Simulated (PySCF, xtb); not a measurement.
B2(mu-H)2(H)4 (B₂H₆), SMILES B.B (of the two monomers; the molecule is their bridged dimer), neutral, multiplicity 1.

Geometry: B3LYP-D3(BJ)/def2-TZVP. The isomer is the one that the SMILES or the coordinates give; other isomers of the formula were not compared.

Method: C-PCM-PBE0/def2-SVP in PySCF 2.14.0.

The values are the electrostatic part of the solvation free energy, E(continuum) − E(gas) at the gas-phase geometry, in a cavity of scaled van der Waals radii (PySCF's table); cavitation and dispersion terms are not included. In vacuum the orbital gap is 8.28 eV. The dipole moment in vacuum is 0.00 D.

| solvent | ε | ΔG(elec) (kcal/mol) | dipole (D) | gap (eV) |
|---|---|---|---|---|
| water | 78.36 | -0.9 | 0.00 | 8.35 |
| acetone | 20.49 | -0.9 | 0.00 | 8.35 |
| chloroform | 4.71 | -0.7 | 0.00 | 8.33 |

For comparison, GFN2-xTB/ALPB(water) (xtb, at the GFN2-xTB geometry, all terms of that model) gives -1.6 kcal/mol.
